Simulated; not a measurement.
A set of 12 reactions (ligand exchange), with CCSD(T)/CBS values in kJ/mol:

```
                                                                               reaction      ΔE
         `O[SiH](Cl)[SiH](Cl)Cl` + `O[SiH](O)S` → `O[SiH](O)S[SiH](O)Cl` + `Cl[SiH2]Cl`   -86.2
        `[SiH3][SiH2][GaH2]` + `O[Si](O)(O)O` → `O[Si](O)(O)[O][GaH2]` + `[SiH3][SiH3]`   -72.7
                       `N=C(S)[SiH2]O` + `C[NH][GeH3]` → `C[N]([GeH3])[SiH2]O` + `N=CS`   -70.3
                        `N[SiH](N)N[SiH3]` + `C=C(N)S` → `C=C(N)S[SiH3]` + `N[SiH](N)N`    -6.6
                                   `O[SiH](O)[SiH2]Cl` + H–F → `F[SiH2]Cl` + `O[SiH2]O`  -153.1
                         `CN(C)[SiH](N)F` + `[OH][SnH3]` → `N[SiH](F)[O][SnH3]` + `CNC`   -68.2
`Cl[SiH2]S[Si](Cl)(Cl)Cl` + `O[Si](F)(F)F` → `F[Si](F)(F)O[Si](Cl)(Cl)Cl` + `S[SiH2]Cl`   -54.4
                   `[OH][Mg][Cl]` + `[SiH3]N[SiH3]` → `[OH][Mg][N]([SiH3])[SiH3]` + HCl   100.2
                                   `BO[SiH2]S[SiH3]` + CH₃SH → `CS[SiH3]` + `BO[SiH2]S`     7.7
 `CB(O)[SiH2][SiH3]` + `C[O][Ga]([OH])[Br]` → `C[O][Ga]([Br])[O][SiH3]` + `CB(O)[SiH3]`   -89.4
                                `C[SiH2]C(F)(F)F` + `C#CSS` → `C#CSS[SiH2]C` + `FC(F)F`   -91.1
                            `Cl[Si](Cl)(Cl)[SnH3]` + H–F → `F[Si](Cl)(Cl)Cl` + `[SnH4]`  -106.1
```

Gas-phase electronic energies from the program, PBE0-D4/def2-TZVP geometries. CCSD(T)/CBS is the MP2 limit (def2-TZVPP, def2-QZVPP) plus CCSD(T) − MP2 in def2-TZVPP, frozen cores. This one scheme is used for every species. DFT in def2-TZVPP. B3LYP here is the variant with VWN-RPA as its local correlation; programs differ in this. Elements past krypton have def2 core potentials. For Br, Ga, Ge, Mg, Sn outer-core shells are correlated without core-valence functions, which leaves a few kJ/mol of doubt a bond. Scalar relativity is left out up to krypton. Each species was taken in one conformer, which may not be the lowest. Close contacts that the SMILES don't draw, and that count in the energies: Ga···O 2.20 Å in `O[Si](O)(O)[O][GaH2]`.

(1) Give the mean, mean absolute and largest difference (level minus CCSD(T)/CBS, kJ/mol) for: PBE-D4, r2SCAN-D4, B3LYP-D4, ωB97X-V, B2PLYP, PBE, r2SCAN, PBE0, HF/def2-TZVPP, SCS-MP2/def2-TZVPP, CCSD(T)/def2-TZVPP, HF/def2-QZVPP, MP2/def2-QZVPP, MP2/CBS(def2). (An estimate is asked.)

The largest T1 diagnostic in the set is 0.014, for `N=C(S)[SiH2]O` (customary mark 0.02).

CCSD(T)/CBS is a level of theory with its own doubt, and the functionals carry their triple-zeta basis error, so these figures describe this set and don't rank the functionals.

## Answers

(1) The calculation gave: 
```csv
level,mean,mean absolute,largest
PBE-D4,10.6,12.0,28.1
r2SCAN-D4,1.1,3.9,-13.5
B3LYP-D4,2.0,3.7,8.6
ωB97X-V,0.6,4.3,-13.5
B2PLYP,-2.3,5.5,-15.5
PBE,9.5,11.5,27.8
r2SCAN,0.8,4.7,-15.3
PBE0,6.0,7.5,18.2
HF/def2-TZVPP,-10.8,18.0,-39.4
SCS-MP2/def2-TZVPP,-5.9,6.8,-14.5
CCSD(T)/def2-TZVPP,-2.4,3.1,-11.1
HF/def2-QZVPP,-11.8,19.1,-41.8
MP2/def2-QZVPP,-3.0,4.7,-10.3
MP2/CBS(def2),-1.7,5.1,10.8
```

Wall times of runs on species here (2 to 15 atoms): PBE-D4/def2-TZVPP single point (47 runs), 0.2 to 14 s each on 2 to 4 threads, plus one NVIDIA H100 GPU for 9 of the runs; r2SCAN-D4/def2-TZVPP single point (47 runs), 0.5 to 15 s each on 2 to 4 threads, plus one NVIDIA H100 GPU for 9 of the runs; wB97X-V/def2-TZVPP single point (47 runs), 0.4 to 23 s each on 2 to 4 threads, plus one NVIDIA H100 GPU for 9 of the runs; MP2/def2-QZVPP single point (36 runs), 3.6 to 47 s each on 2 to 4 threads, plus one NVIDIA H100 GPU for 12 of the runs; CCSD(T)/def2-QZVPP single point (11 runs), 0.75 s to 1.9 min each on 2 to 4 threads, plus one NVIDIA H100 GPU for 5 of the runs; PBE0-D4/def2-TZVP vibrational analysis (33 runs), 1.2 s to 9.2 min each on 2 to 4 threads, plus one NVIDIA H100 GPU for 3 of the runs. They ran on various AMD EPYC, Arm Neoverse and Intel Xeon processors (where recorded). Some hosts and some GPUs were shared with other jobs. The program was a development build.
